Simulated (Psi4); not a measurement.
H$_{3}$AlCl$_{2}$OSi (SMILES [SiH3][O][Al]([Cl])[Cl]), singlet, geometry from GFN2-xTB (such geometries of metal compounds can be far from the true shape).

Psi4 was given this input:
```
memory 2 GB

molecule mol {
0 1
Al    0.052295    0.489354    0.238286
Cl    1.912905    1.044058    0.808883
Cl   -1.629047    1.590067    0.475441
O    -0.109754   -1.006213   -0.491212
Si   -0.265156   -2.470495   -1.204055
H    -1.137521   -3.253467   -0.329603
H     1.081941   -3.032270   -1.298745
H    -0.859604   -2.219350   -2.516412
}

set {
  basis def2-sv(p)
  reference rks
}

energy('pbe')
print_variables()
```

What does this run give for the dipole moment, total energy, number of basis functions?


dipole moment: 0.77 D
total energy: -1528.2962 Eh
number of basis functions: 92

Roughly what does it cost on one core?

roughly 15 core-seconds.
